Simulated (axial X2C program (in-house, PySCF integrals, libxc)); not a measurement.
## PaCl⁺: the levels of the configuration f1 s1 d(πδ)1

Computed with an in-house all-electron X2C program for linear molecules (integrals from PySCF): two-component X2C with atomic mean-field Coulomb and Gaunt terms, basis Pa dyall-v3z, Cl dyall-v3z (cores contracted in-house). Orbitals come from Hartree–Fock averaged over the configuration Pa f1 s1 d(πδ)1; CI then distributes these electrons over the f, s, d(πδ) shells of Pa.

R = 2.480 Å (near the minimum of the configuration average).

Active spinors (ω > 0):

```
shell    ω  ε (eV)                   character
    f  1/2   -2.28                    95% Pa f
    f  5/2   -2.28                   100% Pa f
    f  3/2   -2.25                    98% Pa f
    f  1/2   -1.79                    96% Pa f
    f  7/2   -1.77                   100% Pa f
    f  5/2   -1.76                    99% Pa f
    f  3/2   -1.64                    96% Pa f
    s  1/2   -8.42          72% Pa s, 24% Pa d
d(πδ)  3/2   -5.12                    98% Pa d
d(πδ)  5/2   -4.84                    98% Pa d
d(πδ)  1/2   -4.78  81% Pa d, 9% Pa p, 5% Pa f
d(πδ)  3/2   -4.50  85% Pa d, 6% Pa f, 4% Pa p
```

Lowest levels of this model:

| Ω | energy (cm⁻¹) | g∥ | configuration |
| --- | --- | --- | --- |
| 7/2 | 0 | 4.35 | 97% f1 s1 d(πδ)1 |
| 9/2 | 1911 | 8.36 | 96% f1 s1 d(πδ)1 |
| 5/2 | 2098 | 2.70 | 84% f1 s1 d(πδ)1 + 7% f1 s2 |
| 1/2 | 2118 | 0.95 | 90% f1 s1 d(πδ)1 + 7% f1 d(πδ)2 |
| 3/2 | 2492 | 2.53 | 85% f1 s1 d(πδ)1 + 10% f1 d(πδ)2 |
| 1/2 | 2859 | 0.59 | 87% f1 s1 d(πδ)1 + 8% f1 d(πδ)2 |
| 3/2 | 3042 | 2.11 | 76% f1 s1 d(πδ)1 + 12% f1 d(πδ)2 |
| 5/2 | 3179 | 4.65 | 67% f1 s1 d(πδ)1 + 21% f1 d(πδ)2 |
| 7/2 | 3445 | 6.40 | 87% f1 s1 d(πδ)1 + 10% f1 d(πδ)2 |
| 11/2 | 4722 | 12.16 | 96% f1 s1 d(πδ)1 |
| 9/2 | 4851 | 7.90 | 60% f1 d(πδ)2 + 35% f1 s1 d(πδ)1 |
| 3/2 | 4963 | 2.13 | 44% f1 s1 d(πδ)1 + 29% f1 s2 |
| 1/2 | 5014 | 0.98 | 51% f1 s1 d(πδ)1 + 20% f1 s2 |
| 9/2 | 5073 | 8.76 | 55% f1 s1 d(πδ)1 + 40% f1 d(πδ)2 |
| 7/2 | 5329 | 7.61 | 71% f1 s1 d(πδ)1 + 16% f1 d(πδ)2 |
| 5/2 | 5395 | 5.36 | 66% f1 s1 d(πδ)1 + 19% f1 d(πδ)2 |
| 1/2 | 5408 | 1.34 | 46% f1 s1 d(πδ)1 + 22% f1 s2 |
| 3/2 | 5529 | 3.55 | 72% f1 s1 d(πδ)1 + 13% f2 s1 |
| 5/2 | 5557 | 3.66 | 52% f1 s1 d(πδ)1 + 20% f2 s1 |
| 7/2 | 5660 | 6.94 | 77% f1 s1 d(πδ)1 + 17% f1 d(πδ)2 |
| 9/2 | 6947 | 9.79 | 91% f1 s1 d(πδ)1 |
| 11/2 | 7822 | 10.27 | 92% f1 d(πδ)2 + 5% f2 d(πδ)1 |
| 13/2 | 8012 | 15.97 | 96% f1 s1 d(πδ)1 |
| 11/2 | 9507 | 13.51 | 86% f1 s1 d(πδ)1 + 12% f1 d(πδ)2 |
| 13/2 | 10505 | 14.23 | 92% f1 d(πδ)2 + 6% f2 d(πδ)1 |
| 11/2 | 10954 | 12.54 | 52% f1 d(πδ)2 + 31% f1 s1 d(πδ)1 |
| 13/2 | 13614 | 14.77 | 92% f1 d(πδ)2 |
| 15/2 | 13957 | 17.98 | 92% f1 d(πδ)2 + 8% f2 d(πδ)1 |
| 13/2 | 16121 | 14.58 | 91% f1 d(πδ)2 |

g∥ is the magnitude of 2⟨Lz + ge Sz⟩ for the +Ω component.

Task: From Ω and g∥ of the lowest level, whose 2⟨Lz + ge Sz⟩ is positive, find ⟨Sz⟩ and ⟨Lz⟩ (ge = 2.0023).

Result: Ω = ⟨Lz⟩ + ⟨Sz⟩ = 7/2 and ⟨Lz⟩ + ge⟨Sz⟩ = 2.175, so ⟨Sz⟩ = -1.32 and ⟨Lz⟩ = 4.82.

Occupations of the active spinors in the lowest level by ω, shell by shell in order of energy: -7/2: 0.00; -5/2: 0.00 0.00 0.00; -3/2: 0.00 0.00 0.00 0.00; -1/2: 0.00 0.00 0.98 0.01; 1/2: 0.00 0.00 0.00 0.00; 3/2: 0.01 0.00 0.98 0.00; 5/2: 0.99 0.01 0.00; 7/2: 0.00. The leading determinant has weight 0.96 among 143.

This point took 2.9 s on 1 thread of AMD EPYC 7R43 64-Core Processor (Zen 3) (shared host).

There is no dynamic correlation: spin–orbit spacings and, for f shells, spacings inside one term are the most reliable numbers, splittings between terms come out too wide, and energies between configurations are not reliable, so the lowest level need not be the ground state of the molecule. At most 4 roots were kept for each Ω > 0 (twice that for Ω = 0) within 2.2 eV of the lowest, so higher up levels can be missing between those listed; levels with Ω > 0 are doubly degenerate and listed once, Ω = 0 levels singly. Some active spinors are only partly of the character that their shell is named for, so the shell names and counts are nominal.
